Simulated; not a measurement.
Reactions of BrClF₂Ti, SMILES `[F][Ti]([F])([Cl])[Br]`.

Isolated molecules relaxed with PBE0-D4/def2-TZVP; ΔE leaves out vibrations. CCSD(T)/CBS is the MP2 limit (def2-TZVPP, def2-QZVPP) plus CCSD(T) − MP2 in def2-TZVPP, frozen cores. This one scheme is used for every species. For Br, Ga, Se, Ti outer-core shells are correlated without core-valence functions, which leaves a few kJ/mol of doubt a bond. Scalar relativity is left out up to krypton. Each species was taken in one conformer, which may not be the lowest.

| reaction | CCSD/CBS(def2) (kJ/mol) | CCSD(T)/CBS(def2) (kJ/mol) |
| --- | --- | --- |
| `[F][Ti]([F])([Cl])[Br]` + H₂Se → `[F][Ti]([F])([Cl])[SeH]` + HBr | 48 | 46 |
| `[F][Ti]([F])([Cl])[Br]` + H–F → `[F][Ti]([F])([F])[Cl]` + HBr | -16 | -9 |
| `[F][Ti]([F])([Cl])[Br]` + `C[S][Al]([Cl])[Cl]` → `C[S][Ti]([F])([F])[Cl]` + `[Cl][Al]([Cl])[Br]` | 0 | -1 |
| `[F][Ti]([F])([Cl])[Br]` + `FBS` → `[F][Ti]([F])([SH])[Cl]` + `FBBr` | 50 | 49 |
| `[F][Ti]([F])([Cl])[Br]` + HCl → `[F][Ti]([F])([Cl])[Cl]` + HBr | 2 | 3 |
| `[F][Ti]([F])([Cl])[Br]` + H₂O → `[OH][Ti]([F])([F])[Br]` + HCl | 14 | 19 |
| `[F][Ti]([F])([Cl])[Br]` + `NB(F)[SeH]` → `[F][Ti]([F])([Cl])[SeH]` + `NB(F)Br` | 24 | 22 |
| `[F][Ti]([F])([Cl])[Br]` + `C[O][Ga]([OH])[OH]` → `[OH][Ti]([F])([F])[Br]` + `C[O][Ga]([OH])[Cl]` | -48 | -42 |
| `[F][Ti]([F])([Cl])[Br]` + H–F → `[F][Ti]([F])([F])[Br]` + HCl | -17 | -11 |
| `[F][Ti]([F])([Cl])[Br]` + H₂S → `[F][Ti]([F])([SH])[Cl]` + HBr | 57 | 55 |

Largest T1 diagnostic: 0.025, for `[F][Ti]([F])([SH])[Cl]`, so its coupled-cluster energy is less sure.

Wall times of runs on species here (2 to 10 atoms): PBE0-D4/def2-TZVPP single point (22 runs), 0.15 to 17 s each on 2 to 4 threads, plus one NVIDIA H100 GPU for one of the runs; PBE0-D4/def2-TZVP vibrational analysis (20 runs), 0.8 s to 4.3 min each on 2 to 4 threads, plus one NVIDIA H100 GPU for one of the runs. They ran on various AMD EPYC, Arm Neoverse and Intel Xeon processors (where recorded). Some hosts and some GPUs were shared, so the times are rough. The program was a development build.
